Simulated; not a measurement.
(1) Predict a relaxed structure of Cu(NCMe)(OtBu) (C₆H₁₂CuNO), charge 0, singlet, at PBE-D4/def2-SVP.

Answers

(1) 
```xyz
21

Cu    0.5490    0.8417   -0.6492
N     0.0319    1.9101   -1.9981
C    -0.3196    2.6019   -2.8803
C    -0.7563    3.4540   -3.9694
H    -0.1162    3.3038   -4.8630
H    -0.7034    4.5224   -3.6750
H    -1.8044    3.2185   -4.2460
O     1.1745   -0.1706    0.6832
C     0.4260   -1.1342    1.3793
C    -0.0871   -2.2207    0.4108
C     1.3696   -1.7693    2.4208
C    -0.7699   -0.4718    2.0952
H    -0.6344   -3.0369    0.9289
H    -0.7725   -1.7620   -0.3348
H     0.7674   -2.6624   -0.1410
H     2.2391   -2.2246    1.9055
H     0.8653   -2.5501    3.0270
H     1.7548   -0.9835    3.1013
H    -1.4519   -0.0205    1.3422
H    -0.4059    0.3427    2.7539
H    -1.3561   -1.1887    2.7089
```
The metal has 2 neighbours: N 1.80 Å, O 1.79 Å. This is one stationary point.

The relaxation made no stability test and no search for a lower SCF solution.

Timing: the PBE-D4/def2-SVP relaxation behind this (21 atoms in its input) took 25 s (wall time) on 4 threads of Arm Neoverse V1. Command: `dft run in.yaml --threads 4 --pin off --events-out ev --progress --plain --max-ram 6963MiB`. The host was shared, so the time is rough. The program was a development build.
